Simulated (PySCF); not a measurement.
Telling isomers of C5H7NO2Si apart by NMR

PySCF calculation with structure optimised with GFN2-xTB and σ from GIAO-PBE0/pcSseg-1; no solvent model, averaged over atoms made equivalent by symmetry, fast rotation or ring inversion, one computed conformer, relativity neglected.

References, each an isolated molecule treated in the same way: ¹H and ¹³C against TMS. Where no couplings were computed, multiplicities follow the n + 1 count of equivalent neighbours, and m marks all less simple cases (inequivalent or close neighbours, rings, F or P nearby). Acid and N–H amide carbonyl carbons lie up to 10 ppm further downfield in solution (hydrogen bonding). Shifts are as computed. Against solution values, carbons near 30 ppm lie about +3 ppm off and those near 130 ppm about +5 ppm. Of 1211 compounds with measured shifts, 218 miss one by over three times the rms of a fit or turn the order of signals round; such compounds aren't used in these exercises. OH and NH positions are gas-phase values without hydrogen bonding to other molecules.

(1) Tabulate the signals of `N#C[C@H]1C[Si@H](C(=O)O)C1`, `N#C[C@@H]1CO[SiH2]CC1=O`, `C=C(C#N)C[SiH2]C(=O)O`, `C=CC(=O)[C@@H](C#N)O[SiH3]`, `N#C[C@@H]1CO[SiH2]C(=O)C1` and their relative energies.

(2) What is the quickest way to tell N#C[C@H]1C[Si@H](C(=O)O)C1 from C=CC(=O)[C@@H](C#N)O[SiH3]?

(3) What is the quickest way to tell N#C[C@@H]1CO[SiH2]CC1=O from N#C[C@@H]1CO[SiH2]C(=O)C1?

(4) What is the quickest way to tell N#C[C@H]1C[Si@H](C(=O)O)C1 from N#C[C@@H]1CO[SiH2]CC1=O?

Answers

(1) 
```tsv
SMILES	carbon types	δC	δH	E rel. (kcal/mol)
N#C[C@H]1C[Si@H](C(=O)O)C1	2×C 1×CH 2×CH2	182.9, 129.3, 20.6, 20.1	6.86 (br s, 1H), 5.28 (m, 1H), 3.24 (m, 1H), 2.30 (m, 2H), 1.82 (m, 2H)	17.1
N#C[C@@H]1CO[SiH2]CC1=O	2×C 1×CH 2×CH2	204.4, 124.4, 74.6, 49.3, 36.4	5.36 (m, 1H), 5.11 (m, 1H), 4.78 (m, 1H), 4.39 (m, 1H), 3.95 (m, 1H), 3.06 (m, 1H), 2.10 (m, 1H)	0.0
C=C(C#N)C[SiH2]C(=O)O	3×C 2×CH2	184.3, 142.2, 124.0, 123.6, 22.3	6.87 (br s, 1H), 6.42 (br s, 1H), 6.25 (br s, 1H), 4.58 (t, 2H), 2.13 (t, 2H)	20.4
C=CC(=O)[C@@H](C#N)O[SiH3]	2×C 2×CH 1×CH2	198.0, 146.5, 135.6, 119.5, 68.7	7.45 (m, 1H), 6.87 (m, 1H), 6.58 (m, 1H), 5.18 (s, 1H), 5.18 (s, 3H)	34.5
N#C[C@@H]1CO[SiH2]C(=O)C1	2×C 1×CH 2×CH2	243.9, 122.2, 69.7, 59.2, 30.9	4.97 (m, 1H), 4.66 (m, 1H), 4.61 (m, 1H), 4.37 (m, 1H), 3.08 (m, 1H), 2.95 (m, 1H), 2.67 (m, 1H)	11.2
```

Energies are electronic energies at PBE0/pcSseg-1 on these geometries, without zero-point or thermal terms, each for the one conformer computed, which needn't be the lowest.

(2) Count the carbon signals: 4 against 5. The first has an sp3 CH2 bonded to Si at 20.1 ppm, the second a β carbon of a C=C–C=O unit (CH2) at 146.5 ppm. Their most deshielded carbons lie at 182.9 and 198.0 ppm. In the proton spectra the most deshielded non-exchanging signals are 5.28 (m, 1H) and 7.45 (m, 1H).

(3) Both give the same number of carbon signals, with the same numbers of each carbon type, so the positions decide. The first has a ketone carbonyl carbon (C) at 204.4 ppm, the second a carbonyl carbon (C) at 243.9 ppm.

(4) Count the carbon signals: 4 against 5. The first has an sp3 CH α to a nitrile at 20.6 ppm, the second an sp3 CH2 bonded to O at 74.6 ppm. Their most deshielded carbons lie at 182.9 and 204.4 ppm.

Run times: 5 timed runs behind this (PBE0/pcSseg-1 NMR shielding; inputs of 16 atoms) took 33 s to 2 min of wall time each (median 38 s), on one thread of various Arm Neoverse and Intel Xeon processors. The hosts were shared, so the times are rough.
